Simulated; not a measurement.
Geometry optimisation, RKS PBE/def2-SVP.

input.yaml

```yaml
crystal:
  periodic: [false, false, false]
  atoms:
    - { symbol: Ge, position_ang: [-0.804145, 0.01447, 0.617298] }
    - { symbol: H, position_ang: [1.769743, 0.122059, 1.579042] }
    - { symbol: O, position_ang: [2.150906, -0.136725, 0.699335] }
    - { symbol: H, position_ang: [2.157046, -1.112537, 0.770519] }
    - { symbol: C, position_ang: [-1.054135, 1.519565, -0.6886] }
    - { symbol: H, position_ang: [-2.155284, 1.588239, -0.860116] }
    - { symbol: H, position_ang: [-0.713456, 2.497372, -0.294222] }
    - { symbol: H, position_ang: [-0.581106, 1.324012, -1.673508] }
    - { symbol: C, position_ang: [-1.029274, -1.478251, -0.723997] }
    - { symbol: H, position_ang: [-1.302915, -2.441563, -0.24693] }
    - { symbol: H, position_ang: [-1.774683, -1.227579, -1.507915] }
    - { symbol: H, position_ang: [-0.051396, -1.621061, -1.238407] }
basis:
  gaussian: { orbitals: def2-SVP }
hamiltonian:
  xc: pbe
relax:
  f_tol: 0.03
  max_steps: 50
```

Launched with:

```bash
$ dft run input.yaml --threads 4 --pin off --max-ram 5120MiB --backend cpu --events-out ev --progress --plain --runs-dir out
```

Problem. Where does it end, and by what steps?

Solution. The run converged. The force dipped under the threshold on the way, but the program's further checks kept it going. After 23 steps the energy has fallen by 0.270 eV; H4 moved furthest, 1.04 Å.

```json
{"step": "0", "energy less start (eV)": "0.0000", "largest force component (eV/Å)": "0.595", "accepted": "yes"}
{"step": "1", "energy less start (eV)": "-0.0623", "largest force component (eV/Å)": "1.290", "accepted": "yes"}
{"step": "2", "energy less start (eV)": "-0.1505", "largest force component (eV/Å)": "1.075", "accepted": "yes"}
{"step": "3", "energy less start (eV)": "-0.2096", "largest force component (eV/Å)": "0.313", "accepted": "yes"}
{"step": "4", "energy less start (eV)": "-0.1964", "largest force component (eV/Å)": "0.552", "accepted": "no"}
{"step": "5", "energy less start (eV)": "-0.2317", "largest force component (eV/Å)": "0.378", "accepted": "yes"}
{"step": "6", "energy less start (eV)": "-0.2439", "largest force component (eV/Å)": "0.159", "accepted": "yes"}
{"step": "7", "energy less start (eV)": "-0.2458", "largest force component (eV/Å)": "0.321", "accepted": "yes"}
{"step": "8", "energy less start (eV)": "-0.2601", "largest force component (eV/Å)": "0.128", "accepted": "yes"}
{"step": "9", "energy less start (eV)": "-0.2619", "largest force component (eV/Å)": "0.050", "accepted": "yes"}
{"step": "10", "energy less start (eV)": "-0.2364", "largest force component (eV/Å)": "1.121", "accepted": "no"}
{"step": "11", "energy less start (eV)": "-0.2639", "largest force component (eV/Å)": "0.083", "accepted": "yes"}
{"step": "12", "energy less start (eV)": "-0.2646", "largest force component (eV/Å)": "0.194", "accepted": "yes"}
{"step": "13", "energy less start (eV)": "-0.2662", "largest force component (eV/Å)": "0.062", "accepted": "yes"}
{"step": "14", "energy less start (eV)": "-0.2660", "largest force component (eV/Å)": "0.106", "accepted": "no"}
{"step": "15", "energy less start (eV)": "-0.2667", "largest force component (eV/Å)": "0.018", "accepted": "yes"}
{"step": "16", "energy less start (eV)": "-0.2670", "largest force component (eV/Å)": "0.217", "accepted": "yes"}
{"step": "17", "energy less start (eV)": "-0.2683", "largest force component (eV/Å)": "0.080", "accepted": "yes"}
{"step": "18", "energy less start (eV)": "-0.2689", "largest force component (eV/Å)": "0.045", "accepted": "yes"}
{"step": "19", "energy less start (eV)": "-0.2693", "largest force component (eV/Å)": "0.060", "accepted": "yes"}
{"step": "20", "energy less start (eV)": "-0.2696", "largest force component (eV/Å)": "0.063", "accepted": "yes"}
{"step": "21", "energy less start (eV)": "-0.2697", "largest force component (eV/Å)": "0.051", "accepted": "yes"}
{"step": "22", "energy less start (eV)": "-0.2698", "largest force component (eV/Å)": "0.046", "accepted": "yes"}
{"step": "23", "energy less start (eV)": "-0.2699", "largest force component (eV/Å)": "0.025", "accepted": "yes"}
```

```xyz
12
Properties=species:S:1:pos:R:3
Ge -0.895 0.095 0.732
H 1.599 -0.478 1.568
O 1.395 -0.005 0.736
H 1.585 -0.658 0.030
C -0.858 1.534 -0.691
H -1.874 1.586 -1.142
H -0.637 2.531 -0.259
H -0.139 1.327 -1.511
C -0.863 -1.487 -0.561
H -0.619 -2.446 -0.058
H -1.891 -1.600 -0.973
H -0.190 -1.349 -1.438
```

Time of the run: 23 s on 4 threads of Intel(R) Xeon(R) Platinum 8488C (Sapphire Rapids) (shared host), peak memory 0.18 GiB.
